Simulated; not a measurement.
Calculated with an electronic-structure code (gas phase, PBE0-D4/def2-TZVP geometries, no zero-point term in ΔE). CCSD(T)/CBS is the MP2 limit (def2-TZVPP, def2-QZVPP) plus CCSD(T) − MP2 in def2-TZVPP, frozen cores. def2 core potentials past Kr. For Te outer-core shells are correlated without core-valence functions, which leaves a few kJ/mol of doubt a bond.

`[TeH][SiH]1BC1` + `C1[O][AlH][SiH2]1` → `B1C[SiH2]1` + `[TeH]C1[O][AlH][SiH2]1`  (redistribution)

```json
{"species": "`[TeH][SiH]1BC1`", "CCSD/CBS(def2) energy (Eh)": "-622.57605"}
{"species": "`C1[O][AlH][SiH2]1`", "CCSD/CBS(def2) energy (Eh)": "-647.29967"}
{"species": "`B1C[SiH2]1`", "CCSD/CBS(def2) energy (Eh)": "-354.83548"}
{"species": "`[TeH]C1[O][AlH][SiH2]1`", "CCSD/CBS(def2) energy (Eh)": "-915.00696"}
```

(1) Work out ΔE.

Largest T1 diagnostic among the species: 0.016.

Answers

(1) ΔE = (-354.83548) + (-915.00696) − (-622.57605) − (-647.29967) = 0.03328 Eh = +20.9 kcal/mol. CCSD(T)/CBS gives +20.3 kcal/mol.

In def2-TZVPP, CCSD(T) changes the Hartree–Fock value by −3.3 kcal/mol (the triples alone add −0.6 kcal/mol) and MP2 changes it by −3.1 kcal/mol. From PBE to PBE0 (25 % exact exchange), in def2-TZVPP and without D4, ΔE moves by +1.1 kcal/mol.

Wall-clock times of runs on species here (8 to 10 atoms): PBE0-D4/def2-TZVPP single point (4 runs), 1.9 to 4.9 s each; PBE0-D4/def2-TZVP vibrational analysis (3 runs), 48 s to 1.7 min each. They ran on 2 to 4 threads of various Arm Neoverse and Intel Xeon processors. The hosts were shared with other jobs. The program was a development build.
